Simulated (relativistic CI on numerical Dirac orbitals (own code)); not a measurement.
**One change at a time: Rg94+**

Base calculation: Dirac-Coulomb-Breit CI, KLI orbitals optimised for each configuration, model QED (radiative potential, 1s self-energy scaled to tabulated hydrogen-like ionisation energies up to Z = 110 and extrapolated), unscaled Slater integrals.

Configuration list (outside the closed core [Ne]): 3s2.3p5, 3s2.3p4.3d, 3s.3p6, 3s.3p5.3d, 3s.3p4.3d2, 3p6.3d, 3s2.3p4.4s, 3s2.3p3.3d.4p, 3s2.3p4.4p, 3s.3p4.3d.4s, 3s2.3p4.4d, 3p6.4s, 3s2.3p4.4f, 3s2.3p3.3d.4s, 3s2.3p2.3d2.4s, 3s.3p3.3d2.4s, 3s2.3p2.3d.4s2, 3s2.3p2.3d.4s.4p, 3s2.3p2.3d.4s.4d. Double excitations out of closed p, d and f shells are left out; levels of such configurations are missing from the list, as are those of other unlisted configurations, and high levels can miss mixing partners.

The lowest level and the first level of each name with at least 55 % of one term (blank where a level has no safe partner in the second run):

| Level | Base (eV) | Shift (eV) |
| --- | --- | --- |
| 3s2.3p5 2P°_3/2 | 0.00 | 0.00 |
| 3s2.3p4.3d 4F_9/2 | 911.82 | +5.29 |
| 3s2.3p4.3d 2P_1/2 | 930.20 | +5.31 |
| 3s2.3p4.3d 2D_5/2 | 963.38 | +5.31 |
| 3s2.3p5 2P°_1/2 | 2798.45 | +1.10 |
| 3s2.3p4.3d 4D_1/2 | 3180.00 | +10.04 |
| 3s2.3p4.3d 2G_7/2 | 3200.47 | +7.30 |
| 3s.3p5.3d 4P°_1/2 | 3562.72 | +25.19 |
| 3s.3p5.3d 2P°_1/2 | 3646.72 | +25.14 |
| 3s.3p5.3d 2F°_5/2 | 3647.45 | +25.19 |
| 3s.3p5.3d 2D°_3/2 | 3654.78 | +25.19 |
| 3s2.3p4.3d 2G_9/2 | 3713.17 | +6.34 |
| 3s.3p4.3d2 4F_3/2 | 4027.62 | +31.21 |
| 3s.3p5.3d 4F°_9/2 | 4075.79 | +24.25 |

At this charge energies of transitions that change n are usually good to better than 1 %, and those within a shell (Δn = 0) to a few per cent.

(1) One thing was changed in a second run, which moved the levels as shown. Which?
A. QED terms removed
B. P86 correlation estimate
C. Breit term removed
D. configuration mixing switched off

## Answers

(1) A. QED terms removed. QED shifts follow the density of s (and p1/2) electrons at the nucleus, so configurations move by their count of such electrons; where none moves, the smaller shifts of p3/2 electrons and of j = l + 1/2 against j = l − 1/2 set the pattern.

LS names give the leading component of a level, which can be under half, so a name can repeat, a term be missing and a line seem to break the LS rules.

Of two timed runs behind this, the shorter took 0.9 s of wall time and the longer 1.2 s, on one thread of Arm Neoverse V2. The hosts were shared, so the times are rough.
